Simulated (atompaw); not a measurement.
# LDA (PW92) PAW (atompaw) dataset for plutonium, scalar-relativistic all-electron reference.

atompaw 4.2.0.5 input, output lines left out:

```
Pu 94
LDA-PW scalarrelativistic loggrid 2001 logderivrange -6 5 276
7 7 6 5 0 0
7 0 1
7 1 1
6 2 0
5 3 6
0 0 0
c
c
c
c
c
v
v
c
c
c
c
v
v
c
c
c
v
c
v
3
3.00 2.15 2.35 2.90
n
n
y
2.3
n
y
0.45
n
bloechl besselshape
4 0.5 troulliermartins
```

All-electron outer shells of the reference configuration (LDA (PW92), scalar-relativistic, ld1.x):

```tsv
shell	level (eV)	outermost node (bohr)	outermost maximum (bohr)
5p	-224.47	0.39	0.67
5d	-107.51	0.41	0.76
6s	-50.82	0.75	1.29
6p	-24.10	0.85	1.56
7s	-5.02	1.69	3.38
5f	-3.64	0.42	0.99
6d	-2.65	1.03	2.42
7p	-1.75	2.17	4.99
```

What the tests gave:

- Cutoffs needed: 45 Ry and 55 Ry (the cutoffs (Ry, on a coarse ladder) from which the occupation-weighted sum of valence levels, in a spherical-Bessel basis at the reference potential, stays within 10 and 1 mRy of its value at 400 Ry)
- Ghost test: no extra level below or beside the all-electron valence levels (s, p, d, f tested) (spherical-Bessel basis up to 400 Ry, 20 bohr box)
- Lowest eigenvalue of the overlap operator: 0.19 (s channel)
- Overlap eigenvalues printed by atompaw (projector basis): 0.0352, 0.145, 0.155, 1.31, 1.44, 4.33, 6.29, 8.49
- Warning: the pseudo core plus compensation charge is negative at some radii, so no UPF file was written
- Share of each valence orbital outside the PAW sphere: 6s 0 %, 7s 75 %, 6p 4 %, 7p 95 %, 6d 51 %, 5f 4 %

Generation and tests took about 49 s on one core of a shared server CPU.
